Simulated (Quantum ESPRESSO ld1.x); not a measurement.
ld1.x (Quantum ESPRESSO 7.5) input

```
 &input
    atom='U',
    iswitch=1,
    rel=2,
    dft='PBESOL',
    config='[Rn] 5f2.5 7s2 7p0.5',
    rel_dist='energy',
    verbosity='high',
    lsmall=.true.,
    prefix='ld1',
    max_out_wfc=37,
    file_charge='ld1.rho',
 /
```

Command: `OMP_NUM_THREADS=1 ld1.x < ld1.in > ld1.out`

Standard output:

```
     Program LD1 v.7.5 starts

     --------------------------- All-electron run ----------------------------

     dirac relativistic calculation

     atomic number is 92.00
     dft =PBESOL   lsd =0 sic =0 latt =0  beta=0.20 tr2=1.0E-14
     Exchange-correlation= PBESOL
                           (   1   4  10   8   0   0   0)
     mesh =2141 r(mesh) =  99.30654 a.u. xmin = -8.00 dx = 0.00800
     1 Ry =  13.60569312 eV, c = 137.03599908

     n l j   nl                  e(Ry)          e(Ha)          e(eV)
     Spin orbit split results
     1 0 0.5 1S 1( 2.00)   -8511.773130164   -4255.886565082-115808.5731416
     2 0 0.5 2S 1( 2.00)   -1590.241719149    -795.120859575 -21636.3408221
     2 1 0.5 2P 1( 2.00)   -1533.133431752    -766.566715876 -20859.3429890
     2 1 1.5 2P 1( 4.00)   -1251.792985721    -625.896492860 -17031.5112172
     3 0 0.5 3S 1( 2.00)    -401.968301784    -200.984150892  -5469.0573592
     3 1 0.5 3P 1( 2.00)    -376.090045542    -188.045022771  -5116.9657463
     3 1 1.5 3P 1( 4.00)    -311.268242123    -155.634121061  -4235.0201813
     4 0 0.5 4S 1( 2.00)    -102.966623371     -51.483311685  -1400.9322795
     4 1 0.5 4P 1( 2.00)     -91.328090039     -45.664045020  -1242.5819666
     4 1 1.5 4P 1( 4.00)     -74.421404361     -37.210702180  -1012.5547895
     3 2 1.5 3D 1( 4.00)    -270.423509233    -135.211754617  -3679.2992799
     3 2 2.5 3D 1( 6.00)    -257.276932919    -128.638466460  -3500.4309969
     5 0 0.5 5S 1( 2.00)     -23.480319438     -11.740159719   -319.4660207
     5 1 0.5 5P 1( 2.00)     -18.966783048      -9.483391524   -258.0562297
     5 1 1.5 5P 1( 4.00)     -14.959158830      -7.479579415   -203.5297244
     4 2 1.5 4D 1( 4.00)     -55.925140358     -27.962570179   -760.9002976
     4 2 2.5 4D 1( 6.00)     -52.817612879     -26.408806440   -718.6202323
     6 0 0.5 6S 1( 2.00)      -4.238305416      -2.119152708    -57.6650829
     5 2 1.5 5D 1( 4.00)      -8.368171096      -4.184085548   -113.8547679
     5 2 2.5 5D 1( 6.00)      -7.773698052      -3.886849026   -105.7665501
     4 3 2.5 4F 1( 6.00)     -28.507171121     -14.253585560   -387.8598221
     4 3 3.5 4F 1( 8.00)     -27.697627413     -13.848813706   -376.8454188
     6 1 0.5 6P 1( 2.00)      -2.917245419      -1.458622709    -39.6911459
     6 1 1.5 6P 1( 4.00)      -2.234913901      -1.117456950    -30.4075527
     5 3 2.5 5F 1( 2.50)      -1.006410103      -0.503205052    -13.6929070
     5 3 3.5 5F 1( 0.00)      -0.940936472      -0.470468236    -12.8020929
     7 0 0.5 7S 1( 2.00)      -0.795849931      -0.397924966    -10.8280899
     7 1 0.5 7P 1( 0.50)      -0.528356310      -0.264178155     -7.1886538
     7 1 1.5 7P 1( 0.00)      -0.442974424      -0.221487212     -6.0269741
     Averaged results
     1 0     1S 1( 2.00)   -8511.773130164   -4255.886565082-115808.5731416
     2 0     2S 1( 2.00)   -1590.241719149    -795.120859575 -21636.3408221
     2 1     2P 1( 6.00)   -1345.573134398    -672.786567199 -18307.4551412
     3 0     3S 1( 2.00)    -401.968301784    -200.984150892  -5469.0573592
     3 1     3P 1( 6.00)    -332.875509929    -166.437754964  -4529.0020363
     4 0     4S 1( 2.00)    -102.966623371     -51.483311685  -1400.9322795
     4 1     4P 1( 6.00)     -80.056966254     -40.028483127  -1089.2305152
     3 2     3D 1(10.00)    -262.535563445    -131.267781722  -3571.9783101
     5 0     5S 1( 2.00)     -23.480319438     -11.740159719   -319.4660207
     5 1     5P 1( 6.00)     -16.295033570      -8.147516785   -221.7052262
     4 2     4D 1(10.00)     -54.060623871     -27.030311935   -735.5322584
     6 0     6S 1( 2.00)      -4.238305416      -2.119152708    -57.6650829
     5 2     5D 1(10.00)      -8.011487270      -4.005743635   -109.0018372
     4 3     4F 1(14.00)     -28.044574716     -14.022287358   -381.5658774
     6 1     6P 1( 6.00)      -2.462357740      -1.231178870    -33.5020838
     5 3     5F 1( 2.50)      -0.968996600      -0.484498300    -13.1838704
     7 0     7S 1( 2.00)      -0.795849931      -0.397924966    -10.8280899
     7 1     7P 1( 0.50)      -0.471435053      -0.235717526     -6.4142007

     final scf error:  6.4E-15 reached in  39 iterations

     Etot =  -56151.449098 Ry,  -28075.724549 Ha, -763979.384835 eV

     Ekin =   68910.496186 Ry,   34455.248093 Ha,  937575.064060 eV
     Encl = -144994.103974 Ry,  -72497.051987 Ha,-1972745.283318 eV
     Eh   =   20874.807195 Ry,   10437.403597 Ha,  284016.220692 eV
     Exc  =    -942.648504 Ry,    -471.324252 Ha,  -12825.386269 eV

     normalization and overlap integrals

     s(1S/1S) =  1.000000  <r> =   0.0136  <r2> =    0.0003  r(max) =   0.0081
     LC norm =  0.87236336 + SC norm =  0.12763664 =  1.00000000
     s(1S/2S) = -0.000000
     s(1S/3S) = -0.000000
     s(1S/4S) =  0.000000
     s(1S/5S) =  0.000000
     s(1S/6S) =  0.000000
     s(1S/7S) =  0.000000
     s(2S/2S) =  1.000000  <r> =   0.0565  <r2> =    0.0039  r(max) =   0.0485
     LC norm =  0.96993390 + SC norm =  0.03006610 =  1.00000000
     s(2S/3S) =  0.000000
     s(2S/4S) = -0.000000
     s(2S/5S) =  0.000000
     s(2S/6S) =  0.000000
     s(2S/7S) =  0.000000
     s(2P/2P) =  1.000000  <r> =   0.0458  <r2> =    0.0027  r(max) =   0.0352
     LC norm =  0.96982486 + SC norm =  0.03017514 =  1.00000000
     s(2P/3P) =  0.000000
     s(2P/4P) =  0.000000
     s(2P/5P) =  0.000000
     s(2P/6P) =  0.000000
     s(2P/7P) =  0.000000
     s(2P/2P) =  1.000000  <r> =   0.0560  <r2> =    0.0038  r(max) =   0.0437
     LC norm =  0.97449771 + SC norm =  0.02550229 =  1.00000000
     s(2P/3P) =  0.000000
     s(2P/4P) =  0.000000
     s(2P/5P) =  0.000000
     s(2P/6P) =  0.000000
     s(2P/7P) =  0.000000
     s(3S/3S) =  1.000000  <r> =   0.1471  <r2> =    0.0249  r(max) =   0.1373
     LC norm =  0.98968476 + SC norm =  0.01031524 =  1.00000000
     s(3S/4S) =  0.000000
     s(3S/5S) =  0.000000
     s(3S/6S) =  0.000000
     s(3S/7S) =  0.000000
     s(3P/3P) =  1.000000  <r> =   0.1383  <r2> =    0.0224  r(max) =   0.1267
     LC norm =  0.98973555 + SC norm =  0.01026445 =  1.00000000
     s(3P/4P) =  0.000000
     s(3P/5P) =  0.000000
     s(3P/6P) =  0.000000
     s(3P/7P) =  0.000000
     s(3P/3P) =  1.000000  <r> =   0.1567  <r2> =    0.0285  r(max) =   0.1440
     LC norm =  0.99111031 + SC norm =  0.00888969 =  1.00000000
     s(3P/4P) =  0.000000
     s(3P/5P) =  0.000000
     s(3P/6P) =  0.000000
     s(3P/7P) =  0.000000
     s(4S/4S) =  1.000000  <r> =   0.3200  <r2> =    0.1157  r(max) =   0.3055
     LC norm =  0.99625846 + SC norm =  0.00374154 =  1.00000000
     s(4S/5S) =  0.000000
     s(4S/6S) =  0.000000
     s(4S/7S) =  0.000000
     s(4P/4P) =  1.000000  <r> =   0.3184  <r2> =    0.1155  r(max) =   0.3007
     LC norm =  0.99636146 + SC norm =  0.00363854 =  1.00000000
     s(4P/5P) =  0.000000
     s(4P/6P) =  0.000000
     s(4P/7P) =  0.000000
     s(4P/4P) =  1.000000  <r> =   0.3550  <r2> =    0.1431  r(max) =   0.3363
     LC norm =  0.99689274 + SC norm =  0.00310726 =  1.00000000
     s(4P/5P) =  0.000000
     s(4P/6P) =  0.000000
     s(4P/7P) =  0.000000
     s(3D/3D) =  1.000000  <r> =   0.1351  <r2> =    0.0214  r(max) =   0.1115
     LC norm =  0.99121601 + SC norm =  0.00878399 =  1.00000000
     s(3D/4D) =  0.000000
     s(3D/5D) =  0.000000
     s(3D/3D) =  1.000000  <r> =   0.1405  <r2> =    0.0230  r(max) =   0.1160
     LC norm =  0.99155964 + SC norm =  0.00844036 =  1.00000000
     s(3D/4D) =  0.000000
     s(3D/5D) =  0.000000
     s(5S/5S) =  1.000000  <r> =   0.6675  <r2> =    0.4981  r(max) =   0.6327
     LC norm =  0.99879758 + SC norm =  0.00120242 =  1.00000000
     s(5S/6S) =  0.000000
     s(5S/7S) =  0.000000
     s(5P/5P) =  1.000000  <r> =   0.6946  <r2> =    0.5420  r(max) =   0.6533
     LC norm =  0.99889284 + SC norm =  0.00110716 =  1.00000000
     s(5P/6P) =  0.000000
     s(5P/7P) =  0.000000
     s(5P/5P) =  1.000000  <r> =   0.7739  <r2> =    0.6722  r(max) =   0.7249
     LC norm =  0.99907456 + SC norm =  0.00092544 =  1.00000000
     s(5P/6P) =  0.000000
     s(5P/7P) =  0.000000
     s(4D/4D) =  1.000000  <r> =   0.3517  <r2> =    0.1426  r(max) =   0.3231
     LC norm =  0.99710124 + SC norm =  0.00289876 =  1.00000000
     s(4D/5D) =  0.000000
     s(4D/4D) =  1.000000  <r> =   0.3627  <r2> =    0.1514  r(max) =   0.3336
     LC norm =  0.99722977 + SC norm =  0.00277023 =  1.00000000
     s(4D/5D) = -0.000000
     s(6S/6S) =  1.000000  <r> =   1.4626  <r2> =    2.3871  r(max) =   1.3421
     LC norm =  0.99970248 + SC norm =  0.00029752 =  1.00000000
     s(6S/7S) =  0.000000
     s(5D/5D) =  1.000000  <r> =   0.8674  <r2> =    0.8544  r(max) =   0.7852
     LC norm =  0.99926640 + SC norm =  0.00073360 =  1.00000000
     s(5D/5D) =  1.000000  <r> =   0.8954  <r2> =    0.9106  r(max) =   0.8043
     LC norm =  0.99930612 + SC norm =  0.00069388 =  1.00000000
     s(4F/4F) =  1.000000  <r> =   0.3521  <r2> =    0.1453  r(max) =   0.2843
     LC norm =  0.99757138 + SC norm =  0.00242862 =  1.00000000
     s(4F/5F) =  0.000000
     s(4F/4F) =  1.000000  <r> =   0.3575  <r2> =    0.1497  r(max) =   0.2889
     LC norm =  0.99762388 + SC norm =  0.00237612 =  1.00000000
     s(4F/5F) = -0.000000
     s(6P/6P) =  1.000000  <r> =   1.6279  <r2> =    2.9731  r(max) =   1.4655
     LC norm =  0.99976040 + SC norm =  0.00023960 =  1.00000000
     s(6P/7P) =  0.000000
     s(6P/6P) =  1.000000  <r> =   1.8514  <r2> =    3.8493  r(max) =   1.6524
     LC norm =  0.99981349 + SC norm =  0.00018651 =  1.00000000
     s(6P/7P) = -0.000000
     s(5F/5F) =  1.000000  <r> =   1.3971  <r2> =    2.3850  r(max) =   1.0473
     LC norm =  0.99968800 + SC norm =  0.00031200 =  1.00000000
     s(5F/5F) =  1.000000  <r> =   1.4341  <r2> =    2.5209  r(max) =   1.0642
     LC norm =  0.99970163 + SC norm =  0.00029837 =  1.00000000
     s(7S/7S) =  1.000000  <r> =   3.5820  <r2> =   14.3001  r(max) =   3.2356
     LC norm =  0.99994925 + SC norm =  0.00005075 =  1.00000000
     s(7P/7P) =  1.000000  <r> =   4.2809  <r2> =   20.4846  r(max) =   3.8275
     LC norm =  0.99996479 + SC norm =  0.00003521 =  1.00000000
     s(7P/7P) =  1.000000  <r> =   4.7964  <r2> =   25.7054  r(max) =   4.2811
     LC norm =  0.99997101 + SC norm =  0.00002899 =  1.00000000

     LC charge = 90.25261451 + SC charge =  0.74738549 = 91.00000000

     ------------------------ End of All-electron run ------------------------
```

Run on one thread of a shared host, so times are rough (Intel(R) Xeon(R) Processor @ 2.60GHz): 0.82 s of CPU time, 2.2 s wall, 39 iterations on 2141 mesh points.
